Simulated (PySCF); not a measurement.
B3LYP has the VWN-RPA correlation part, as in Gaussian. 

These are B3LYP-D3(BJ)/def2-TZVP (PySCF 2.14.0) values and carry that method's errors.

```python
import json, numpy as np
from pyscf import gto, dft
from fastk import lowrank_exchange
atoms = """
F      1.786758     0.922186    -0.606193
C      1.043100     0.094469     0.133553
F      1.759247    -0.983183     0.466000
Si    -0.817594     0.034547    -0.020734
H     -1.303193    -0.721172     1.150112
H     -1.273766    -0.626010    -1.269700
H     -1.280655     1.435713    -0.002202
"""
def scf(charge, spin, dm0=None):
    mol = gto.M(atom=atoms, basis='def2-tzvp', ecp={}, charge=charge, spin=spin, verbose=4, max_memory=5040)
    mf = dft.KS(mol, xc='b3lyp').density_fit(auxbasis="def2-universal-jkfit")
    mf.disp = 'd3bj'
    mf.grids.level = 3
    mf.conv_tol = 1e-8
    mf.max_cycle = 60
    mf.kernel(dm0)
    if not mf.converged:
        mf = mf.newton().run(mf.mo_coeff, mf.mo_occ).undo_soscf()
    return mf
mf = scf(0, 1)
lowrank_exchange(mf)  # same exchange matrices as the stock routine, built faster for response steps
mo, _, stable, _ = mf.stability(return_status=True)
if not stable:
    mf.kernel(mf.make_rdm1(mo, mf.mo_occ))
e, occ = np.ravel(mf.mo_energy), np.ravel(mf.mo_occ)
ev = 27.211386245988
occupied, empty = np.sort(e[occ > 0]) * ev, np.sort(e[occ == 0]) * ev
print("highest occupied levels (eV):", np.round(occupied[-6:], 3))
print("lowest empty levels (eV):", np.round(empty[:6], 3))
res = dict(converged=bool(mf.converged), energy=mf.e_tot, dispersion=float(mf.get_dispersion()) if mf.do_disp() else 0.0, nlc=bool(mf.do_nlc()), nao=mf.mol.nao, cycles=mf.cycles,
           occupied=occupied[-8:].tolist(), empty=empty[:8].tolist(), dipole=mf.dip_moment().tolist(), s2=float(mf.spin_square()[0]),
           mulliken=mf.mulliken_pop(verbose=3)[1].tolist(), meta_lowdin=mf.mulliken_meta(verbose=3)[1].tolist())
res["spin_pop"] = mf.mulliken_spin_pop(verbose=3)[1].tolist()
json.dump(res, open("result.json", "w"))
```

Output (fastk is a local helper that only speeds up exchange builds; the second block of atomic charges is the meta-Löwdin one):

```
nuclear repulsion = 160.930100691262
number of shells = 58
number of NR pGTOs = 225
number of NR cGTOs = 148
basis = def2-tzvp
ecp = {}

******** <class 'pyscf.df.df_jk.DFUKS'> ********
method = DFUKS
initial guess = minao
damping factor = 0
level_shift factor = 0
DIIS = <class 'pyscf.scf.diis.CDIIS'>
diis_start_cycle = 1
diis_space = 8
diis_damp = 0
SCF conv_tol = 1e-08
SCF conv_tol_grad = None
SCF max_cycles = 60
direct_scf = False
number electrons alpha = 21  beta = 20
XC library pyscf.dft.libxc version 7.1.2
    S. Lehtola, C. Steigemann, M. J. T. Oliveira, and M. A. L. Marques,  SoftwareX 7, 1–5 (2018)
XC functionals = b3lyp
    P. J. Stephens, F. J. Devlin, C. F. Chabalowski, and M. J. Frisch,  J. Phys. Chem. 98, 11623 (1994)
radial grids:
    Treutler-Ahlrichs [JCP 102, 346 (1995); DOI:10.1063/1.469408] (M4) radial grids

becke partition: Becke, JCP 88, 2547 (1988); DOI:10.1063/1.454033
grids dens level: 3
symmetrized grids: False
small_rho_cutoff = 0
tot grids = 91248
******** <class 'pyscf.df.df.DF'> ********
auxbasis = def2-universal-jkfit
Calc dispersion correction with DFTD3.
Parameters: xc=b3lyp, version=d3bj, atm=False
init E= -529.396546325543
  alpha nocc = 21  HOMO = -0.147977022264527  LUMO = -0.0082646248126784
  beta  nocc = 20  HOMO = -0.372181099444603  LUMO = -0.147977022264548

WARN: HOMO -0.147977022264527 >= LUMO -0.147977022264548

cycle= 1 E= -529.095784045162  delta_E= 0.301  |g|= 0.451  |ddm|= 1.49
  alpha nocc = 21  HOMO = -0.236394233364614  LUMO = -0.00526992802152131
  beta  nocc = 20  HOMO = -0.357994086497035  LUMO = -0.119927932712251
  HOMO = -0.236394233365  LUMO = -0.119927932712  gap/eV = 3.16921
cycle= 2 E= -528.981076446676  delta_E= 0.115  |g|= 0.77  |ddm|= 0.512
  alpha nocc = 21  HOMO = -0.214716744564122  LUMO = 0.00972976362399822
  beta  nocc = 20  HOMO = -0.363099496733936  LUMO = -0.0860687097158319
  HOMO = -0.214716744564  LUMO = -0.0860687097158  gap/eV = 3.50069
cycle= 3 E= -529.160453583964  delta_E= -0.179  |g|= 0.0363  |ddm|= 0.312
  alpha nocc = 21  HOMO = -0.217465101990115  LUMO = 0.00870090214616721
  beta  nocc = 20  HOMO = -0.365819070334346  LUMO = -0.0819541891169777
  HOMO = -0.21746510199  LUMO = -0.081954189117  gap/eV = 3.68744
cycle= 4 E= -529.160943016959  delta_E= -0.000489  |g|= 0.0103  |ddm|= 0.0283
  alpha nocc = 21  HOMO = -0.221196508620721  LUMO = 0.00840528987699335
  beta  nocc = 20  HOMO = -0.366454247439123  LUMO = -0.0823336119783988
  HOMO = -0.221196508621  LUMO = -0.0823336119784  gap/eV = 3.77865
cycle= 5 E= -529.160995474843  delta_E= -5.25e-05  |g|= 0.00445  |ddm|= 0.0159
  alpha nocc = 21  HOMO = -0.220093039441629  LUMO = 0.00850827490436482
  beta  nocc = 20  HOMO = -0.366338079466623  LUMO = -0.0806439943052553
  HOMO = -0.220093039442  LUMO = -0.0806439943053  gap/eV = 3.79460
cycle= 6 E= -529.161006177666  delta_E= -1.07e-05  |g|= 0.00119  |ddm|= 0.00445
  alpha nocc = 21  HOMO = -0.220485987041364  LUMO = 0.00857817698639577
  beta  nocc = 20  HOMO = -0.366236961785846  LUMO = -0.0806854046165739
  HOMO = -0.220485987041  LUMO = -0.0806854046166  gap/eV = 3.80417
cycle= 7 E= -529.161007381088  delta_E= -1.2e-06  |g|= 0.000321  |ddm|= 0.00212
  alpha nocc = 21  HOMO = -0.220490797247095  LUMO = 0.00852300862625813
  beta  nocc = 20  HOMO = -0.366327530111863  LUMO = -0.0806643568656682
  HOMO = -0.220490797247  LUMO = -0.0806643568657  gap/eV = 3.80487
cycle= 8 E= -529.161007453766  delta_E= -7.27e-08  |g|= 9.65e-05  |ddm|= 0.000421
  alpha nocc = 21  HOMO = -0.220481441139292  LUMO = 0.00852939283590001
  beta  nocc = 20  HOMO = -0.366317338223359  LUMO = -0.0806543540838618
  HOMO = -0.220481441139  LUMO = -0.0806543540839  gap/eV = 3.80489
cycle= 9 E= -529.161007458868  delta_E= -5.1e-09  |g|= 6.55e-05  |ddm|= 0.000127
  alpha nocc = 21  HOMO = -0.22048717507117  LUMO = 0.00853088331295904
  beta  nocc = 20  HOMO = -0.366316472620783  LUMO = -0.080660559063773
  HOMO = -0.220487175071  LUMO = -0.0806605590638  gap/eV = 3.80488
Extra cycle  E= -529.161007456722  delta_E= 2.15e-09  |g|= 0.000111  |ddm|= 7.69e-05
converged SCF energy = -529.161007456722  <S^2> = 0.75387691  2S+1 = 2.0038732
uhf_internal: lowest eigs of H = [0.35465359 0.35984901 0.40550414]
<class 'pyscf.df.df_jk.DFUKS'> wavefunction is stable in the internal stability analysis
highest occupied levels (eV): [-10.367 -10.167 -10.155 -10.143  -9.968  -6.   ]
lowest empty levels (eV): [-2.195  0.143  0.232  0.47   0.543  1.01 ]
Calc dispersion correction with DFTD3.
Parameters: xc=b3lyp, version=d3bj, atm=False
Dipole moment(X, Y, Z, Debye): -1.52158,  0.01478, -0.01136
 ** Mulliken atomic charges   ( Nelec_alpha | Nelec_beta ) **
charge of  0F =     -0.17270  (     4.61640      4.55630 )
charge of  1C =      0.23158  (     3.28212      2.48631 )
charge of  2F =     -0.17249  (     4.61641      4.55608 )
charge of  3Si =      0.21283  (     6.91020      6.87697 )
charge of  4H =     -0.03101  (     0.51554      0.51547 )
charge of  5H =     -0.03701  (     0.54338      0.49363 )
charge of  6H =     -0.03119  (     0.51595      0.51524 )
 ** Mulliken pop alpha/beta on meta-lowdin orthogonal AOs **
 ** Mulliken atomic charges   ( Nelec_alpha | Nelec_beta ) **
charge of  0F =     -0.23790  (     4.65683      4.58108 )
charge of  1C =      0.24258  (     3.27314      2.48428 )
charge of  2F =     -0.23767  (     4.65683      4.58084 )
charge of  3Si =      0.49725  (     6.74998      6.75277 )
charge of  4H =     -0.08318  (     0.54248      0.54070 )
charge of  5H =     -0.09752  (     0.57760      0.51992 )
charge of  6H =     -0.08356  (     0.54315      0.54041 )
 ** Mulliken Spin Density (per atom)  **
spin density of  0 F =      0.06010
spin density of  1 C =      0.79581
spin density of  2 F =      0.06033
spin density of  3 Si =      0.03323
spin density of  4 H =      0.00006
spin density of  5 H =      0.04976
spin density of  6 H =      0.00071
```

Cost: very roughly 2.6 core-minutes.
